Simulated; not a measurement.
A relaxation, step by step

C2H9AlSi, closed shell, PBE0-D4/def2-TZVP. Settings:

```yaml
hamiltonian: {xc: pbe0, dispersion: d4}
relax: {f_tol: 0.005, max_steps: 200}
```

Start, a step off a saddle point along its unstable mode:

```xyz
13
angstrom
Al -0.7509 -0.2535 -0.4031
Si 1.2048 0.3213 1.5635
C -0.6813 -2.0432 -0.1536
H 0.8774 -0.5296 0.3970
C -0.8306 1.2897 -1.6035
H 0.4852 1.6146 1.8629
H 2.5736 0.6645 1.1433
H 1.1447 -0.5737 2.7334
H -1.1401 -2.8349 -0.7422
H -0.2950 -2.3799 0.8195
H -1.3634 2.1503 -1.1911
H -1.3816 0.9545 -2.4899
H 0.1574 1.6197 -1.9359
```

```tsv
step	energy less the last (meV)	largest force component (eV/Å)
1	2961.4	1.032
7	2621.1	0.436
13	2571.5	0.208
19	2461.4	0.466
25	325.7	0.658
31	21.0	0.115
37	6.1	0.107
43	2.2	0.008
49	1.6	0.009
55	1.4	0.009
61	0.8	0.011
67	0.6	0.021
73	0.3	0.014
79	0.1	0.009
85	0.0	0.006
89	0.0	0.004
```

Step 55, positions (Å) and forces (eV/Å):

| atom | x | y | z | Fx | Fy | Fz |
| --- | --- | --- | --- | --- | --- | --- |
| Al1 | 0.474 | -0.078 | -1.168 | 0.002 | 0.006 | 0.004 |
| Si2 | 0.406 | -0.370 | 2.008 | 0.001 | 0.005 | -0.005 |
| C3 | 0.084 | -1.211 | 0.375 | 0.000 | -0.004 | 0.002 |
| H4 | 1.891 | -0.219 | -1.877 | 0.000 | -0.001 | -0.002 |
| C5 | -0.827 | 1.241 | -1.778 | -0.009 | 0.006 | -0.003 |
| H6 | -0.461 | 0.835 | 2.147 | -0.002 | -0.002 | 0.001 |
| H7 | 1.821 | 0.093 | 2.087 | 0.001 | -0.002 | 0.001 |
| H8 | 0.153 | -1.251 | 3.182 | 0.000 | 0.001 | -0.001 |
| H9 | -0.972 | -1.507 | 0.360 | 0.000 | -0.001 | -0.001 |
| H10 | 0.694 | -2.120 | 0.334 | 0.000 | 0.000 | 0.000 |
| H11 | -0.677 | 2.184 | -1.237 | 0.001 | -0.009 | -0.006 |
| H12 | -1.859 | 0.933 | -1.588 | 0.008 | 0.004 | -0.001 |
| H13 | -0.726 | 1.471 | -2.843 | -0.001 | -0.002 | 0.009 |

Last step (89):

Al1  (0.516, -0.007, -1.136)
Si2  (0.350, -0.423, 2.022)
C3  (0.125, -1.214, 0.350)
H4  (1.950, -0.076, -1.821)
C5  (-0.815, 1.273, -1.764)
H6  (-0.561, 0.749, 2.165)
H7  (1.745, 0.080, 2.179)
H8  (0.076, -1.353, 3.153)
H9  (-0.917, -1.550, 0.283)
H10  (0.771, -2.097, 0.297)
H11  (-0.398, 2.284, -1.808)
H12  (-1.709, 1.304, -1.136)
H13  (-1.133, 1.031, -2.784)
(Å)

Hardware: 4 CPU threads of an Arm Neoverse N1, shared host. Wall time about 6.8 min.
